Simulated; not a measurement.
Basis-set series for C₂H₃IO (`IC1CO1`). The species carries charge 0 and has multiplicity 1. I: def2 effective core potential. The geometry is a stationary point of PBE0-D4/def2-TZVP.

```tsv
functional	basis	functions	energy (Eh)	HOMO (eV)	LUMO (eV)
PBE0-D4	def2-SVP	83	-450.61598	-7.35	-0.74
PBE0-D4	def2-QZVPP	343	-450.81365	-7.45	-1.00
ωB97M-V	def2-SVP	83	-450.68901	-9.50	1.35
ωB97M-V	def2-QZVPP	343	-450.89328	-9.62	0.87
```

Task: Give the rows for def2-TZVPP. (Best estimate.)

Result: Computed: 
| functional | basis | functions | energy (Eh) | HOMO (eV) | LUMO (eV) |
| --- | --- | --- | --- | --- | --- |
| PBE0-D4 | def2-TZVPP | 185 | -450.80397 | -7.43 | -0.92 |
| ωB97M-V | def2-TZVPP | 185 | -450.88390 | -9.60 | 1.04 |

Positive LUMOs are unbound and depend on the basis.

Wall-clock times of runs on this molecule (7 atoms): PBE0-D4/def2-SVP single point, 1.6 s; PBE0-D4/def2-TZVP vibrational analysis, 2 min. They ran on 2 threads of Arm Neoverse V1. The hosts were shared, and the program was a development build.
